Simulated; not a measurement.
CH6BClSi2 can be A, `ClB[SiH]1C[SiH2]1`, or B, `ClC1B[SiH2][SiH2]1`.

Calculated with an electronic-structure code (gas phase, PBE0-D4/def2-TZVP geometries, no zero-point term in ΔE). CCSD(T)/CBS adds triple-zeta CCSD(T) − MP2 to the extrapolated MP2 energy (def2 sets, frozen cores). Functionals use def2-TZVPP. B3LYP here is the variant with VWN-RPA as its local correlation; programs differ in this. Each species was taken in one conformer, which may not be the lowest.

**Question.** Which is lower in electronic energy at CCSD(T)/CBS, and by how much? (Best estimate.)

**Answer.** The program gave: A, by 21.3 kcal/mol.

**Question.** Give E(B) − E(A) in kcal/mol with ωB97M-V, B3LYP-D4, B2PLYP, MP2/def2-TZVPP, PBE-D4, CCSD(T)/def2-TZVPP, r2SCAN-D4. (Best estimate.)

**Answer.** The calculation gave: ωB97M-V 21.1, B3LYP-D4 22.2, B2PLYP 22.6, MP2/def2-TZVPP 22.2, PBE-D4 20.4, CCSD(T)/def2-TZVPP 21.8, r2SCAN-D4 22.2. None reverses the order clearly.

Largest T1 diagnostic: 0.015.

In def2-TZVPP, CCSD(T) changes the Hartree–Fock value by −2.3 kcal/mol (the triples alone add −0.3 kcal/mol) and MP2 changes it by −1.9 kcal/mol.

Wall-clock times of runs on species here (11 atoms): PBE-D4/def2-TZVPP single point (2 runs), 3.6 to 3.8 s each; PBE0-D4/def2-TZVP vibrational analysis, 3.8 min. They ran on 4 threads of Arm Neoverse V1 (where recorded). Some hosts were shared, so the times are rough. The program was a development build.
